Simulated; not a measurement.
Geometry optimisation, UKS r2SCANh-D4/def2-SVP.

Input file:

```yaml
crystal:
  periodic: [false, false, false]
  atoms:
    - { symbol: Ga, position_ang: [-1.853749, 0.767402, -0.250528] }
    - { symbol: Si, position_ang: [1.441612, -0.693599, 0.148084] }
    - { symbol: H, position_ang: [-1.773602, 0.937577, -1.789863] }
    - { symbol: H, position_ang: [-2.634103, -0.230943, 0.644528] }
    - { symbol: H, position_ang: [0.380345, 0.29495, 0.239654] }
    - { symbol: F, position_ang: [-0.943935, 1.99042, 0.661486] }
    - { symbol: H, position_ang: [2.160079, -0.504503, -1.14204] }
    - { symbol: H, position_ang: [2.367193, -0.498631, 1.296385] }
    - { symbol: H, position_ang: [0.856061, -2.062573, 0.192194] }
magnetization:
  spin_polarized: true
basis:
  gaussian: { orbitals: def2-SVP }
hamiltonian:
  xc: r2scanh
  dispersion: d4
relax:
  f_tol: 0.03
  max_steps: 50
output:
  orbitals: {}
```

Launched with:

```bash
$ dft run input.yaml --threads 4 --pin off --max-ram 5120MiB --backend cpu --events-out ev --progress --plain --runs-dir out
```

**Question.** Where does it end, and by what steps?

**Answer.** The run ended unconverged. The force dipped under the threshold on the way, but the program's further checks kept it going. After 49 steps the energy has fallen by 0.273 eV; H5 moved furthest, 1.31 Å.

```json
{"step": "0", "energy less start (eV)": "0.0000", "largest force component (eV/Å)": "0.636", "accepted": "yes"}
{"step": "2", "energy less start (eV)": "-0.0966", "largest force component (eV/Å)": "0.986", "accepted": "yes"}
{"step": "4", "energy less start (eV)": "-0.1399", "largest force component (eV/Å)": "0.083", "accepted": "yes"}
{"step": "6", "energy less start (eV)": "-0.1474", "largest force component (eV/Å)": "0.027", "accepted": "yes"}
{"step": "8", "energy less start (eV)": "-0.1540", "largest force component (eV/Å)": "0.114", "accepted": "yes"}
{"step": "10", "energy less start (eV)": "-0.1613", "largest force component (eV/Å)": "0.232", "accepted": "yes"}
{"step": "12", "energy less start (eV)": "-0.1658", "largest force component (eV/Å)": "0.162", "accepted": "yes"}
{"step": "14", "energy less start (eV)": "-0.1677", "largest force component (eV/Å)": "0.040", "accepted": "yes"}
{"step": "16", "energy less start (eV)": "-0.1682", "largest force component (eV/Å)": "0.049", "accepted": "yes"}
{"step": "18", "energy less start (eV)": "-0.1690", "largest force component (eV/Å)": "0.027", "accepted": "yes"}
{"step": "20", "energy less start (eV)": "-0.1696", "largest force component (eV/Å)": "0.061", "accepted": "yes"}
{"step": "22", "energy less start (eV)": "-0.1706", "largest force component (eV/Å)": "0.068", "accepted": "yes"}
{"step": "24", "energy less start (eV)": "-0.1725", "largest force component (eV/Å)": "0.053", "accepted": "yes"}
{"step": "26", "energy less start (eV)": "-0.1725", "largest force component (eV/Å)": "0.050", "accepted": "no"}
{"step": "28", "energy less start (eV)": "-0.1750", "largest force component (eV/Å)": "0.064", "accepted": "yes"}
{"step": "30", "energy less start (eV)": "-0.1762", "largest force component (eV/Å)": "0.061", "accepted": "yes"}
{"step": "32", "energy less start (eV)": "-0.1784", "largest force component (eV/Å)": "0.237", "accepted": "yes"}
{"step": "34", "energy less start (eV)": "-0.1834", "largest force component (eV/Å)": "0.050", "accepted": "yes"}
{"step": "36", "energy less start (eV)": "-0.1835", "largest force component (eV/Å)": "0.291", "accepted": "no"}
{"step": "38", "energy less start (eV)": "-0.1907", "largest force component (eV/Å)": "0.129", "accepted": "yes"}
{"step": "40", "energy less start (eV)": "-0.1960", "largest force component (eV/Å)": "0.184", "accepted": "yes"}
{"step": "42", "energy less start (eV)": "-0.2129", "largest force component (eV/Å)": "0.282", "accepted": "yes"}
{"step": "44", "energy less start (eV)": "-0.2463", "largest force component (eV/Å)": "0.359", "accepted": "yes"}
{"step": "46", "energy less start (eV)": "-0.2618", "largest force component (eV/Å)": "0.135", "accepted": "yes"}
{"step": "48", "energy less start (eV)": "-0.2706", "largest force component (eV/Å)": "0.242", "accepted": "no"}
{"step": "49", "energy less start (eV)": "-0.2735", "largest force component (eV/Å)": "0.054", "accepted": "yes"}
```

```xyz
9
Properties=species:S:1:pos:R:3
Ga -1.566 0.745 -0.028
Si 1.243 -0.671 0.010
H -1.947 0.582 -1.525
H -2.331 0.389 1.276
H -0.265 -0.838 0.079
F -0.165 1.807 0.232
H 1.579 0.123 -1.193
H 1.707 -0.070 1.280
H 1.744 -2.067 -0.131
```

Time of the run: 4.1 min on 4 threads of Arm Neoverse N1 (shared host), peak memory 0.34 GiB.
